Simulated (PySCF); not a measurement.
**Correlation energy of Ag²⁺ (silver, charge +2)**

[Kr] 4d8 5s1, high-spin 4F determinant (an excited configuration). Computed with PySCF 2.14 in aug-cc-pVTZ-PP with ECP28MDF (6s6p5d3f2g, 88 functions), with scalar relativity through the core potential. Frozen: 4s2 4p6; 9 electrons correlated.

```tsv
level	correlation energy (mhartree)
CCSD	-255.65
(T)	-6.85
CCSD(T)	-262.50
```

Diagnostics: T1 = 0.0063, D1 = 0.0256, largest double amplitude 0.013.

Cost of the coupled-cluster step: of the order of 40 core-seconds, for 9 correlated electrons.

Iterations:

```
CC2 = 0
CCSD nocc = (np.int64(6), np.int64(3)), nmo = (84, 84)
frozen orbitals [[0, 1, 2, 3], [0, 1, 2, 3]]
max_cycle = 100
direct = 0
conv_tol = 1e-08
conv_tol_normt = 1e-06
diis_space = 8
diis_start_cycle = 0
Init t2, MP2 energy = -0.261217135757742
Init E_corr(UCCSD) = -0.261217135761561
cycle = 1  E_corr(UCCSD) = -0.253911401048382  dE = 0.00730573471  norm(t1,t2) = 0.0254286
cycle = 2  E_corr(UCCSD) = -0.255393062168691  dE = -0.00148166112  norm(t1,t2) = 0.00624802
cycle = 3  E_corr(UCCSD) = -0.255624907426119  dE = -0.000231845257  norm(t1,t2) = 0.00242533
cycle = 4  E_corr(UCCSD) = -0.255658951411187  dE = -3.40439851e-05  norm(t1,t2) = 0.000359478
cycle = 5  E_corr(UCCSD) = -0.255651933151786  dE = 7.0182594e-06  norm(t1,t2) = 0.000151514
cycle = 6  E_corr(UCCSD) = -0.255653285918505  dE = -1.35276672e-06  norm(t1,t2) = 2.33981e-05
cycle = 7  E_corr(UCCSD) = -0.255653710457295  dE = -4.24538791e-07  norm(t1,t2) = 5.88858e-06
cycle = 8  E_corr(UCCSD) = -0.255653564391584  dE = 1.46065711e-07  norm(t1,t2) = 1.74282e-06
cycle = 9  E_corr(UCCSD) = -0.255653562562371  dE = 1.82921328e-09  norm(t1,t2) = 2.84294e-07
UCCSD converged
E(UCCSD) = -145.0884907587264  E_corr = -0.2556535625623708
UCCSD(T) correction = -0.0068478238087459
```
